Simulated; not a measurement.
Consider the formal hydrolysis of a Zr–Cl bond: `C#[C][Zr]([F])([Cl])[Cl]` + H₂O → `C#[C][Zr]([OH])([F])[Cl]` + HCl.

Calculated with an electronic-structure code (gas phase, PBE0-D4/def2-TZVP geometries, no zero-point term in ΔE). CCSD(T)/CBS is the MP2 limit (def2-TZVPP, def2-QZVPP) plus CCSD(T) − MP2 in def2-TZVPP, frozen cores. This one scheme is used for every species. Functionals use def2-TZVPP. HSE06 is defined as in plane-wave codes. def2 core potentials past Kr. For Zr outer-core shells are correlated without core-valence functions, which leaves a few kJ/mol of doubt a bond. Each species was taken in one conformer, which may not be the lowest.

```
             level  ΔE (kJ/mol)
       LDA (SPW92)         17.3
         r2SCAN-D4         24.6
            B97M-V         25.8
          HSE06-D4         26.1
RPA@PBE/def2-TZVPP         18.7
    MP2/def2-TZVPP         23.0
SCS-MP2/def2-QZVPP         21.7
    CCSD/CBS(def2)         21.1
```

Q: What does CCSD(T)/CBS give? (Best estimate.)

A: the program gave: +23.4 kJ/mol. The listed levels differ from it by -6.1, 1.2, 2.4, 2.7, -4.7, -0.4, -1.7, -2.3 kJ/mol.

Largest T1 diagnostic among the species: 0.017.

Leaving LDA and LC-ωPBE aside and taking each functional with its dispersion term where it has one, the values, not all of them listed here, spread over 13.1 kJ/mol, from CAM-B3LYP-D4 to HSE06-D4. LDA lies −5.4 kJ/mol from PBE without D4. At CCSD(T), def2-SVP lies −19.0 kJ/mol from the extrapolated value and def2-TZVPP −3.9 kJ/mol.

CCSD(T)/CBS has its own doubt, a few kJ/mol and more with outer-core shells, so smaller differences from it don't rank the levels.

Wall times of runs on species here (2 to 8 atoms): CCSD(T)/def2-QZVPP single point (2 runs), 0.95 to 1.4 s each on 2 threads; LC-wPBE/def2-TZVPP single point (2 runs), 3.4 to 3.6 s each on 4 threads; B97M-V/def2-TZVPP single point (4 runs), 0.55 to 12 s each on 2 to 4 threads; CCSD(T)/def2-TZVPP single point (4 runs), 0.25 s to 5.8 min each on 2 to 4 threads. The processor was Arm Neoverse V1 (where recorded). Some hosts were shared, so the times are rough. The program was a development build.
